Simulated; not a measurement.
Two members of one family (Series CuX(NCMe)), computed with an electronic-structure code in the gas phase. Binding counts from free atoms in the multiplicity of their measured ground term, without zero-point energy. Names give formal oxidation states. A dash marks a value that wasn't run or was left out as unsound. The structures are stationary points that may keep the symmetry of their start. Remarks come from the PBE and PBE0 runs and from stability tests at other levels; not every state was tested. HOMO above LUMO (over both spins in singlets and doublets, within one spin in higher multiplets; at PBE or PBE0), or a gap under 0.15 eV within one spin, warns that the state may not be the lowest or that an electron is smeared out.

First: Cu(NCMe)(OMe) (singlet, charge 0, r2SCAN-D4/def2-SVP geometry).

```xyz
12

Cu    0.645    0.070    0.683
N     0.095   -0.261   -0.981
C    -0.283   -0.477   -2.064
C    -0.751   -0.741   -3.407
H     0.103   -0.927   -4.075
H    -1.317    0.122   -3.793
H    -1.406   -1.626   -3.420
O     1.277    0.374    2.303
C     0.566    0.773    3.418
H     0.045    1.753    3.302
H     1.245    0.892    4.292
H    -0.220    0.048    3.741
```

```csv
level,HOMO (eV),LUMO (eV),gap (eV),vertical IE (eV),vertical triplet (eV),binding per atom (eV)
PBE-D4/def2-SVP,-3.82,-1.47,2.35,–,–,4.24
PBE-D4/def2-TZVP,-4.16,-1.69,2.47,7.30,3.84,4.16
r2SCAN-D4/def2-TZVP,-4.31,-1.50,2.81,–,3.81,4.05
PBE0-D4/def2-SVP,-5.02,-0.65,4.37,–,–,4.08
PBE0-D4/def2-TZVP,-5.34,-0.81,4.53,7.27,3.93,4.02
```

Metal–donor distances: 1 × N 1.78 Å, 1 × O 1.76 Å. Remarks: gap within one spin near zero at PBE or PBE0 (triplet).

Second: Cu(NCMe)(SMe) (singlet, charge 0, r2SCAN-D4/def2-SVP geometry).

```xyz
12

Cu   -1.1147   -0.0368    0.0702
N     0.3691    0.8413    0.6436
C     1.3229    1.4030    1.0102
C     2.5023    2.1026    1.4689
H     2.2250    2.8329    2.2461
H     2.9810    2.6398    0.6358
H     3.2272    1.3928    1.8962
S    -2.8939   -1.0175   -0.5600
C    -2.2406   -2.3259   -1.6727
H    -1.7023   -1.9070   -2.5371
H    -3.1006   -2.8976   -2.0550
H    -1.5754   -3.0277   -1.1462
```

Problem. What does the change do? Estimate second minus first.

Solution. 
```
              level  Δ HOMO (eV)  Δ LUMO (eV)  Δ gap (eV)  Δ vertical IE (eV)  Δ vertical triplet (eV)  Δ binding per atom (eV)
    PBE-D4/def2-SVP         0.11        -0.15       -0.26                   –                        –                    -0.10
   PBE-D4/def2-TZVP         0.16        -0.14       -0.30               -0.37                    -0.46                    -0.09
r2SCAN-D4/def2-TZVP         0.17        -0.14       -0.31                   –                    -0.37                    -0.07
   PBE0-D4/def2-SVP         0.35        -0.12       -0.47                   –                        –                    -0.08
  PBE0-D4/def2-TZVP         0.41        -0.13       -0.53               -0.37                    -0.25                    -0.06
```

Metal–donor distances: 1 × N 1.82 Å, 1 × S 2.13 Å.

Wall-clock times with 12 atoms in the input: PBE-D4/def2-SVP single point (2 runs), 1.3 s each; PBE0-D4/def2-SVP single point (2 runs), 1.8 to 2 s each; PBE-D4/def2-TZVP single point (6 runs), 2.7 to 13 s each; PBE0-D4/def2-TZVP single point (6 runs), 4.1 to 43 s each; r2SCAN-D4/def2-SVP relaxation (2 runs), 18 s each; r2SCAN-D4/def2-TZVP single point (4 runs), 5.5 to 45 s each. They ran on 4 threads of Arm Neoverse V2. Launch command: `dft run in.yaml --threads 4 --pin off --events-out ev --progress --plain --max-ram 4787MiB`. This isn't a like-for-like benchmark. The hosts were shared with other jobs. The program was a development build.
